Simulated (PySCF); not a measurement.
# Computed structure and properties of [Eu(HCOO)3]−

System: [Eu(HCOO)3]− (singlet in the valence; each metal's 4f electrons, 7 of them, lie in its core potential, out of spins and levels); start: displaced along the imaginary mode (D3). Method: PySCF 2.14.0, RKS PBE0, Eu lcecp-0-SVP with ECP53, O def2-SVP, C def2-SVP, H def2-SVP; non-relativistic Hamiltonian with scalar-relativistic core potentials where named; density fitting; no spin-orbit coupling.

Input of the relaxation:

```python
mol = gto.M(atom='''
Eu    -0.00000     0.00000    -0.00000
O      2.32590     0.24999     1.11401
O      2.32590    -0.25001    -1.11401
C      2.89847    -0.00001     0.00000
H      4.02398    -0.00002     0.00000
O     -1.37945     1.88930     1.11401
O     -0.94644     2.13929    -1.11401
C     -1.44923     2.51016     0.00000
H     -2.01198     3.48488     0.00000
O     -0.94645    -2.13929     1.11401
O     -1.37947    -1.88928    -1.11401
C     -1.44925    -2.51015    -0.00000
H     -2.01201    -3.48486    -0.00000''',
    basis={'Eu': 'lcecp-0-SVP', 'O': 'def2-SVP', 'C': 'def2-SVP', 'H': 'def2-SVP'},
    ecp={'Eu': 'lcecp-0-SVP'},
    charge=-1, spin=0)
mf = dft.RKS(mol, xc='PBE0')
mf.grids.atom_grid = (50, 194)  # f atoms: unpruned, at least (60, 302)
mf = mf.density_fit()  # fitting sets: Eu AutoAux, O def2-universal-JKFIT, C def2-universal-JKFIT, H def2-universal-JKFIT
mf.conv_tol = 1e-08; mf.max_cycle = 55
mf.kernel(dm0)  # dm0: converged density of the start geometry
# quasi-Newton relaxation in Cartesian coordinates to a largest gradient under 0.00045 Eh/bohr, steps kept in the point group
```

Run from Python with OMP_NUM_THREADS=4; the lines above give its settings. Where DIIS fails, smearing, a level shift and second-order steps follow.
It took 110 s on 4 threads of AMD EPYC (Zen 3) (shared host), from the converged density of the start.

Course of the relaxation:

| step | energy above end (eV) | largest force component within the symmetry (eV/Å) |
| --- | --- | --- |
| 0 | 0.1496 | 1.709 |
| 1 | 0.0400 | 0.866 |
| 2 | 0.0004 | 0.078 |
| 3 | 0.0001 | 0.011 |
| 4 | 0.0000 | 0.012 |

Relaxed geometry (D3):

```xyz
13

Eu    0.0000    0.0000    0.0000
O     2.3262    0.2425    1.0871
O     2.3262   -0.2425   -1.0871
C     2.8989    0.0000    0.0000
H     4.0244    0.0000    0.0000
O    -1.3731    1.8933    1.0871
O    -0.9531    2.1358   -1.0871
C    -1.4495    2.5106    0.0000
H    -2.0122    3.4853    0.0000
O    -0.9531   -2.1358    1.0871
O    -1.3731   -1.8933   -1.0871
C    -1.4495   -2.5105    0.0000
H    -2.0122   -3.4852    0.0000
```

```tsv
contact	Å
Eu1–O2 (HCOO)	2.579
Eu1–O7 (HCOO)	2.579
Eu1–O11 (HCOO)	2.579
```

On the finer grid (75, 302):

```
HOMO                                                          : not given (4f levels lie in the core)
LUMO                                                          : not given (4f levels lie in the core)
Dipole about the centre of mass                               : 0.00 D
Set of Mulliken populations of Eu1 outside the core potential : s 2.24, p 6.25, d 0.65, f 0.03
D3(BJ) dispersion energy (not in the energies)                : -0.238 eV
```

| atom | Mulliken (e) | Löwdin (e) | spin (e) |
| --- | --- | --- | --- |
| Eu1 | 0.84 | 0.51 | 0.00 |
| O2 | -0.44 | -0.28 | 0.00 |
| O3 | -0.44 | -0.28 | 0.00 |
| C4 | 0.31 | 0.08 | 0.00 |
| H5 | -0.04 | -0.02 | 0.00 |
| O6 | -0.44 | -0.28 | 0.00 |
| O7 | -0.44 | -0.28 | 0.00 |
| C8 | 0.31 | 0.08 | 0.00 |
| H9 | -0.04 | -0.02 | 0.00 |
| O10 | -0.44 | -0.28 | 0.00 |
| O11 | -0.44 | -0.28 | 0.00 |
| C12 | 0.31 | 0.08 | 0.00 |
| H13 | -0.04 | -0.02 | 0.00 |

The 4f levels lie in the core potential and are missing. Their spin isn't counted.

On the grid (50, 194), as all that follows. Harmonic modes: a minimum within the noise of the softest modes; lowest 46 cm⁻¹ (negative: unstable), highest 2882 cm⁻¹, zero-point energy 1.865 eV.

Taking off one HCOO (charge -1, singlet; the rest: singlet) in vacuum, both parts rigid, costs 3.67 eV; the small basis without counterpoise inflates it.

Rigid scan of HCOO along the line from its metal, all other atoms held (where the atom bridges, its other bond changes as well):

distance to the donors' midpoint (Å), energy (eV) and a bar:
```
     2.03      0.425 #######
     2.13      0.165 ###
     2.23      0.036 #
     2.33      0.000 
     2.43      0.030 
     2.53      0.104 ##
     2.73      0.330 #####
     3.03      0.740 ############
     3.43      1.267 #####################
     3.93      1.804 ##############################
```

One start shape was tried, so this needn't be the lowest isomer.

An lcecp potential fixes the number of 4f electrons, so in runs with it no electron can move into or out of that shell.
